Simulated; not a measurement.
Input (B3LYP-D3(BJ)/def2-TZVP):

Input:
```yaml
crystal:
  periodic: [false, false, false]
  atoms:
    - {symbol: C, position_ang: [-1.62950945, -0.07125865, 0.16655530]}
    - {symbol: C, position_ang: [-0.34014450, 0.42158741, -0.50683217]}
    - {symbol: C, position_ang: [0.83720663, -0.46655163, -0.24602425]}
    - {symbol: C, position_ang: [1.93356727, -0.05487453, 0.44270195]}
    - {symbol: O, position_ang: [2.19155257, 1.06932691, 0.95533005]}
    - {symbol: H, position_ang: [-1.88964490, -1.06686868, -0.19635375]}
    - {symbol: H, position_ang: [-2.47062063, 0.59767137, -0.03655792]}
    - {symbol: H, position_ang: [-1.48576724, -0.13012957, 1.24374744]}
    - {symbol: H, position_ang: [-0.08818111, 1.41104058, -0.11829843]}
    - {symbol: H, position_ang: [-0.54429765, 0.52356220, -1.58823808]}
    - {symbol: H, position_ang: [0.78343007, -1.48496325, -0.62182632]}
    - {symbol: H, position_ang: [2.72513302, -0.86372840, 0.54983772]}
basis:
  gaussian:
    orbitals: def2-TZVP
hamiltonian:
  xc: b3lyp
  dispersion: d3bj
total_charge: -1
relax: {f_tol: 0.002, max_steps: 150}
```

Output:

```
Functional definition: B3LYP
integrals: 0.10 GiB planned
1179 factors; their error is unknown
mean field: 0.98 GiB planned
mean field evaluation 1: about -6305.0011 eV, gradient 5.5e1 eV
mean field evaluation 2: about -6296.3669 eV, gradient 8.1e1 eV
mean field evaluation 4: about -6311.8442 eV, gradient 8.0e0 eV
mean field evaluation 8: about -6311.9505 eV, gradient 5.6e-1 eV
mean field evaluation 16: about -6311.9510 eV, gradient 1.1e-4 eV
mean field -6311.95100124 eV, -231.9599209014 hartree, gradient 1.8e-5 eV, S^2 0.000000; 0 other end points of the search recorded, 0 dependent functions left out
the calculation of the forces begins
reference -6311.95127245 eV, -231.9599308684 hartree; 20, 20 occupied and 177, 177 virtual orbitals, 1179 factors
relax step   1: F+E_penalty+E_count = -6312.32220613 eV  Δ(F+E_penalty+E_count) = +0.000e0 eV  max|allowed force component| = 9.572e-1 eV/Å  Δτ_max = 0.0000 Å  (30 SCF iters, accepted)
these checks for a lower state are left out or cut short: starts, cluster_reference, orbital_swaps, neighbouring_geometries, increment
integrals: 0.10 GiB planned
1179 factors; their error is unknown
mean field: 0.98 GiB planned
mean field -6311.97006084 eV, -231.9606213288 hartree, gradient 2.1e-5 eV, S^2 0.000000; 0 other end points of the search recorded, 0 dependent functions left out
the calculation of the forces begins
reference -6311.97033214 eV, -231.9606312991 hartree; 20, 20 occupied and 177, 177 virtual orbitals, 1179 factors
relax step   2: F+E_penalty+E_count = -6312.33925599 eV  Δ(F+E_penalty+E_count) = -1.705e-2 eV  max|allowed force component| = 3.918e-1 eV/Å  Δτ_max = 0.0316 Å  (32 SCF iters, accepted)
these checks for a lower state are left out or cut short: starts, cluster_reference, orbital_swaps, neighbouring_geometries, increment
integrals: 0.10 GiB planned
1179 factors; their error is unknown
mean field: 0.98 GiB planned
mean field evaluation 32: about -6311.9710 eV, gradient 2.1e-5 eV
mean field -6311.97099381 eV, -231.9606556149 hartree, gradient 2.1e-5 eV, S^2 0.000000; 0 other end points of the search recorded, 0 dependent functions left out
the calculation of the forces begins
reference -6311.97126579 eV, -231.9606656099 hartree; 20, 20 occupied and 177, 177 virtual orbitals, 1179 factors
relax step   3: F+E_penalty+E_count = -6312.33937457 eV  Δ(F+E_penalty+E_count) = -1.186e-4 eV  max|allowed force component| = 2.771e-1 eV/Å  Δτ_max = 0.0287 Å  (32 SCF iters, accepted)
these checks for a lower state are left out or cut short: starts, cluster_reference, orbital_swaps, neighbouring_geometries, increment
integrals: 0.10 GiB planned
1179 factors; their error is unknown
mean field: 0.98 GiB planned
mean field -6311.97450859 eV, -231.9607847807 hartree, gradient 2.1e-5 eV, S^2 0.000000; 0 other end points of the search recorded, 0 dependent functions left out
the calculation of the forces begins
reference -6311.97478011 eV, -231.9607947590 hartree; 20, 20 occupied and 177, 177 virtual orbitals, 1179 factors
relax step   4: F+E_penalty+E_count = -6312.34324887 eV  Δ(F+E_penalty+E_count) = -3.874e-3 eV  max|allowed force component| = 5.320e-2 eV/Å  Δτ_max = 0.0156 Å  (32 SCF iters, accepted)
these checks for a lower state are left out or cut short: starts, cluster_reference, orbital_swaps, neighbouring_geometries, increment
integrals: 0.10 GiB planned
1179 factors; their error is unknown
mean field: 0.98 GiB planned
mean field -6311.97474196 eV, -231.9607933570 hartree, gradient 2.0e-5 eV, S^2 0.000000; 0 other end points of the search recorded, 0 dependent functions left out
the calculation of the forces begins
reference -6311.97501332 eV, -231.9608033292 hartree; 20, 20 occupied and 177, 177 virtual orbitals, 1179 factors
relax step   5: F+E_penalty+E_count = -6312.34370631 eV  Δ(F+E_penalty+E_count) = -4.574e-4 eV  max|allowed force component| = 2.372e-2 eV/Å  Δτ_max = 0.0190 Å  (32 SCF iters, accepted)
these checks for a lower state are left out or cut short: starts, cluster_reference, orbital_swaps, neighbouring_geometries, increment
integrals: 0.10 GiB planned
1179 factors; their error is unknown
mean field: 0.98 GiB planned
[...]
reference -6311.97484033 eV, -231.9607969718 hartree; 20, 20 occupied and 177, 177 virtual orbitals, 1179 factors
relax step  14: F+E_penalty+E_count = -6312.34572458 eV  Δ(F+E_penalty+E_count) = -6.400e-5 eV  max|allowed force component| = 1.457e-2 eV/Å  Δτ_max = 0.0053 Å  (33 SCF iters, accepted)
these checks for a lower state are left out or cut short: starts, cluster_reference, orbital_swaps, neighbouring_geometries, increment
integrals: 0.10 GiB planned
1179 factors; their error is unknown
mean field: 0.98 GiB planned
mean field -6311.97451448 eV, -231.9607849973 hartree, gradient 2.0e-5 eV, S^2 0.000000; 0 other end points of the search recorded, 0 dependent functions left out
the calculation of the forces begins
reference -6311.97478463 eV, -231.9607949252 hartree; 20, 20 occupied and 177, 177 virtual orbitals, 1179 factors
relax step  15: F+E_penalty+E_count = -6312.34574816 eV  Δ(F+E_penalty+E_count) = -2.358e-5 eV  max|allowed force component| = 1.737e-2 eV/Å  Δτ_max = 0.0080 Å  (33 SCF iters, accepted)
these checks for a lower state are left out or cut short: starts, cluster_reference, orbital_swaps, neighbouring_geometries, increment
integrals: 0.10 GiB planned
1179 factors; their error is unknown
mean field: 0.98 GiB planned
mean field -6311.97436997 eV, -231.9607796866 hartree, gradient 2.0e-5 eV, S^2 0.000000; 0 other end points of the search recorded, 0 dependent functions left out
the calculation of the forces begins
reference -6311.97463995 eV, -231.9607896082 hartree; 20, 20 occupied and 177, 177 virtual orbitals, 1179 factors
relax step  16: F+E_penalty+E_count = -6312.34579156 eV  Δ(F+E_penalty+E_count) = -4.340e-5 eV  max|allowed force component| = 9.173e-3 eV/Å  Δτ_max = 0.0113 Å  (33 SCF iters, accepted)
these checks for a lower state are left out or cut short: starts, cluster_reference, orbital_swaps, neighbouring_geometries, increment
integrals: 0.10 GiB planned
1179 factors; their error is unknown
mean field: 0.98 GiB planned
mean field evaluation 128: about -6311.9739 eV, gradient 7.4e-3 eV
mean field -6311.97393132 eV, -231.9607635664 hartree, gradient 2.1e-5 eV, S^2 0.000000; 0 other end points of the search recorded, 0 dependent functions left out
the calculation of the forces begins
reference -6311.97420069 eV, -231.9607734655 hartree; 20, 20 occupied and 177, 177 virtual orbitals, 1179 factors
relax step  17: F+E_penalty+E_count = -6312.34584313 eV  Δ(F+E_penalty+E_count) = -5.157e-5 eV  max|allowed force component| = 1.235e-2 eV/Å  Δτ_max = 0.0354 Å  (32 SCF iters, accepted)
these checks for a lower state are left out or cut short: starts, cluster_reference, orbital_swaps, neighbouring_geometries, increment
integrals: 0.10 GiB planned
1179 factors; their error is unknown
mean field: 0.99 GiB planned
mean field -6311.97332387 eV, -231.9607412429 hartree, gradient 2.1e-5 eV, S^2 0.000000; 0 other end points of the search recorded, 0 dependent functions left out
the calculation of the forces begins
reference -6311.97359247 eV, -231.9607511138 hartree; 20, 20 occupied and 177, 177 virtual orbitals, 1179 factors
relax step  18: F+E_penalty+E_count = -6312.34583089 eV  Δ(F+E_penalty+E_count) = +1.223e-5 eV  max|allowed force component| = 2.054e-2 eV/Å  Δτ_max = 0.0447 Å  (32 SCF iters, rejected (line search))
these checks for a lower state are left out or cut short: starts, cluster_reference, orbital_swaps, neighbouring_geometries, increment
integrals: 0.10 GiB planned
1179 factors; their error is unknown
mean field: 0.98 GiB planned
mean field -6311.97364422 eV, -231.9607530156 hartree, gradient 2.1e-5 eV, S^2 0.000000; 0 other end points of the search recorded, 0 dependent functions left out
the calculation of the forces begins
reference -6311.97391320 eV, -231.9607629005 hartree; 20, 20 occupied and 177, 177 virtual orbitals, 1179 factors
relax step  19: F+E_penalty+E_count = -6312.34584770 eV  Δ(F+E_penalty+E_count) = -4.573e-6 eV  max|allowed force component| = 1.652e-2 eV/Å  Δτ_max = 0.0220 Å  (32 SCF iters, accepted)
these checks for a lower state are left out or cut short: starts, cluster_reference, orbital_swaps, neighbouring_geometries, increment
integrals: 0.10 GiB planned
1179 factors; their error is unknown
mean field: 0.99 GiB planned
mean field -6311.97340505 eV, -231.9607442265 hartree, gradient 2.0e-5 eV, S^2 0.000000; 0 other end points of the search recorded, 0 dependent functions left out
the calculation of the forces begins
reference -6311.97367368 eV, -231.9607540984 hartree; 20, 20 occupied and 177, 177 virtual orbitals, 1179 factors
relax step  20: F+E_penalty+E_count = -6312.34587611 eV  Δ(F+E_penalty+E_count) = -2.841e-5 eV  max|allowed force component| = 1.537e-2 eV/Å  Δτ_max = 0.0198 Å  (32 SCF iters, accepted)
these checks for a lower state are left out or cut short: starts, cluster_reference, orbital_swaps, neighbouring_geometries, increment
integrals: 0.10 GiB planned
1179 factors; their error is unknown
mean field: 0.99 GiB planned
mean field -6311.97342595 eV, -231.9607449944 hartree, gradient 2.0e-5 eV, S^2 0.000000; 0 other end points of the search recorded, 0 dependent functions left out
the calculation of the forces begins
reference -6311.97369459 eV, -231.9607548667 hartree; 20, 20 occupied and 177, 177 virtual orbitals, 1179 factors
relax step  21: F+E_penalty+E_count = -6312.34588066 eV  Δ(F+E_penalty+E_count) = -4.550e-6 eV  max|allowed force component| = 8.367e-3 eV/Å  Δτ_max = 0.0012 Å  (33 SCF iters, accepted)
these checks for a lower state are left out or cut short: starts, cluster_reference, orbital_swaps, neighbouring_geometries, increment
integrals: 0.10 GiB planned
1179 factors; their error is unknown
mean field: 0.99 GiB planned
mean field evaluation 160: about -6311.9932 eV, gradient 3.7e-4 eV
mean field -6311.97343688 eV, -231.9607453959 hartree, gradient 2.0e-5 eV, S^2 0.000000; 0 other end points of the search recorded, 0 dependent functions left out
the calculation of the forces begins
reference -6311.97370549 eV, -231.9607552673 hartree; 20, 20 occupied and 177, 177 virtual orbitals, 1179 factors
relax step  22: F+E_penalty+E_count = -6312.34588300 eV  Δ(F+E_penalty+E_count) = -2.338e-6 eV  max|allowed force component| = 2.739e-3 eV/Å  Δτ_max = 0.0013 Å  (33 SCF iters, accepted)
these checks for a lower state are left out or cut short: starts, cluster_reference, orbital_swaps, neighbouring_geometries, increment
integrals: 0.10 GiB planned
1179 factors; their error is unknown
mean field: 0.99 GiB planned
mean field -6311.97342429 eV, -231.9607449335 hartree, gradient 2.0e-5 eV, S^2 0.000000; 0 other end points of the search recorded, 0 dependent functions left out
the calculation of the forces begins
reference -6311.97369290 eV, -231.9607548046 hartree; 20, 20 occupied and 177, 177 virtual orbitals, 1179 factors
relax step  23: F+E_penalty+E_count = -6312.34588375 eV  Δ(F+E_penalty+E_count) = -7.534e-7 eV  max|allowed force component| = 1.224e-3 eV/Å  Δτ_max = 0.0012 Å  (34 SCF iters, accepted)
these checks for a lower state are left out or cut short: starts, cluster_reference, orbital_swaps, neighbouring_geometries, increment
integrals: 0.10 GiB planned
1179 factors; their error is unknown
mean field: 0.99 GiB planned
mean field -6311.97336561 eV, -231.9607427769 hartree, gradient 2.0e-5 eV, S^2 0.000000; 0 other end points of the search recorded, 0 dependent functions left out
the calculation of the forces begins
reference -6311.97363413 eV, -231.9607526448 hartree; 20, 20 occupied and 177, 177 virtual orbitals, 1179 factors
relax step  24: F+E_penalty+E_count = -6312.34588473 eV  Δ(F+E_penalty+E_count) = -9.752e-7 eV  max|allowed force component| = 1.694e-3 eV/Å  Δτ_max = 0.0048 Å  (33 SCF iters, accepted)
these checks for a lower state are left out or cut short: starts, cluster_reference, orbital_swaps, neighbouring_geometries, increment
integrals: 0.10 GiB planned
1179 factors; their error is unknown
mean field: 0.99 GiB planned
mean field -6311.97326722 eV, -231.9607391612 hartree, gradient 2.0e-5 eV, S^2 0.000000; 0 other end points of the search recorded, 0 dependent functions left out
the calculation of the forces begins
reference -6311.97353561 eV, -231.9607490243 hartree; 20, 20 occupied and 177, 177 virtual orbitals, 1179 factors
relax step  25: F+E_penalty+E_count = -6312.34588542 eV  Δ(F+E_penalty+E_count) = -6.872e-7 eV  max|allowed force component| = 1.512e-3 eV/Å  Δτ_max = 0.0074 Å  (33 SCF iters, accepted)
integrals: 0.10 GiB planned
1179 factors; their error is unknown
mean field: 0.99 GiB planned
mean field evaluation 192: about -6311.9733 eV, gradient 2.0e-5 eV
mean field -6311.97326722 eV, -231.9607391612 hartree, gradient 2.0e-5 eV, S^2 0.000000; 1 other end points of the search recorded, 0 dependent functions left out
the calculation of the forces begins
reference -6311.97353561 eV, -231.9607490243 hartree; 20, 20 occupied and 177, 177 virtual orbitals, 1179 factors
Total energy: -6312.34615380 eV, -231.9744424904 hartree
Atom 0 at    -1.581364    -0.028186     0.223053 Å, force    -0.000160     0.000019     0.000129 eV/Å
Atom 1 at    -0.345151     0.390787    -0.595178 Å, force     0.000394     0.000096    -0.000047 eV/Å
Atom 2 at     0.868355    -0.457168    -0.367770 Å, force     0.000392    -0.000371     0.000027 eV/Å
Atom 3 at     1.863793    -0.098421     0.518009 Å, force     0.000235     0.001228     0.000736 eV/Å
Atom 4 at     1.964143     0.940947     1.235380 Å, force    -0.000359    -0.001512    -0.001093 eV/Å
Atom 5 at    -1.871575    -1.057577    -0.011710 Å, force     0.000108     0.000137    -0.000081 eV/Å
Atom 6 at    -2.449309     0.620794     0.032676 Å, force    -0.000055     0.000028     0.000006 eV/Å
Atom 7 at    -1.346756     0.011950     1.288874 Å, force     0.000117    -0.000017    -0.000148 eV/Å
Atom 8 at    -0.091057     1.420195    -0.320179 Å, force    -0.000221    -0.000180    -0.000008 eV/Å
Atom 9 at    -0.632058     0.407031    -1.658755 Å, force    -0.000117     0.000011     0.000176 eV/Å
Atom 10 at     0.949765    -1.412289    -0.880686 Å, force    -0.000134     0.000394     0.000242 eV/Å
Atom 11 at     2.693940    -0.853251     0.580327 Å, force    -0.000199     0.000168     0.000060 eV/Å
Dipole moment:    -0.788957    -0.244329    -0.365580 e Å
```
